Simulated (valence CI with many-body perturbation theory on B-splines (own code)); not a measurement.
# Mt XLV in brief

Calculated by configuration interaction combined with many-body perturbation theory (CI+MBPT): five valence electrons over a frozen Dirac-Fock core [Kr] 4d10 4f14, radial functions for each j: 9 s, 9 p, 8 d, 6 f, 3 g, 1 h, with the one-electron correlation potential Σ1, the two-electron term Σ2, the three-electron term Σ3, Breit, model QED; selected CI, second order for the rest, scaled by the run's own slope (own B-spline code, finite nucleus).

The last digits are not significant, and no measured levels were compared; by estimate large intervals hold to a few tenths of a per cent, small ones and those within an open d or f shell to about a per cent. The list stops below the first excitations out of the core. The start configuration was taken from a lighter ion of the sequence.

Levels are named by their leading jj configuration (3d3/2^4 stands for four electrons in 3d with j = 3/2), which in mixed levels can hold well under half, so a name can repeat and another be missing.

Rates and lifetimes use the calculated energies. Strong lines usually hold to 10 to 20 %, long lifetimes can be off by a factor of two.

Task: What is the ground level?

Result: (5s^2 5p1/2^2 5p3/2) J=3/2, composition 49 % 5s²5p³ ²P° + 27 % 5s²5p³ ²D° + 24 % 5s²5p³ ⁴S°, g = 1.340.

Task: Name the longest-lived excited levels whose lifetime is computed, and their main decay.

Result: (5s^2 5p1/2 5p3/2^2) J=5/2 at 1784000 cm⁻¹ lives 20.1 ns, mostly by E2 to (5s^2 5p1/2^2 5p3/2) J=3/2; (5s^2 5p1/2 5p3/2^2) J=1/2 at 1831200 cm⁻¹ lives 13.6 ns, mostly by M1 to (5s^2 5p1/2^2 5p3/2) J=3/2; (5s^2 5p1/2 5p3/2^2) J=3/2 at 1750000 cm⁻¹ lives 10.6 ns, mostly by M1 to (5s^2 5p1/2^2 5p3/2) J=3/2.

Task: Among levels below 2784000 cm⁻¹, which E1 lines absorb most strongly from the ground level?

Result: to (5s 5p1/2^2 5p3/2^2) J=3/2 at 3.687 nm, f = 0.613; to (5s^2 5p1/2^2 5d5/2) J=5/2 at 6.093 nm, f = 0.583; to (5s 5p1/2^2 5p3/2^2) J=5/2 at 3.840 nm, f = 0.199.

Task: How well does LS coupling describe the low levels?

Result: Among the lowest 9 levels the leading LS term, summed over configurations, holds 63 % on average. For single configurations the figures are 62 % in LS and 98 % in jj coupling. Terms mix most in the J = 5/2 level at 1641300 cm⁻¹, where the leading one holds 35 %.

Task: What is the ionisation energy?

Result: 1776.5 eV.

Task: Where does the other parity begin?

Result: At (5s^2 5p1/2^2 5d3/2) J=3/2, 1288200 cm⁻¹.

Timing: the calculation behind this needed 99 s of wall time on one thread of Arm Neoverse V2. The host was shared with other jobs.
